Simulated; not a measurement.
Results of a calculation; reference values are marked as such.
Problem. Spin polarisation of the 3d3 shell in neutral vanadium. Start: [Ar] 3d(up 1.5, down 1.5) 4s2; electrons of 3d are moved from spin down to spin up, other shells keep equal spins. Code: a radial shooting solver on a logarithmic mesh with Libxc functionals. Model: non-relativistic Kohn-Sham, r2SCAN, spin-polarised, spherical densities, point nucleus; meta-GGA in the generalised Kohn-Sham scheme. Estimate the energy gained and the exchange splitting at a moment of 3 Bohr magnetons.

Solution. At moment 3 the spin-polarisation energy is -2.511 eV and the 3d exchange splitting 3.329 eV, that is 1.110 eV per Bohr magneton; E = -I m^2/4 would give I = 1.116 eV.

Of two timed runs behind this, the shorter took 0.13 s of wall time and the longer 0.19 s, on one thread (processor not recorded).
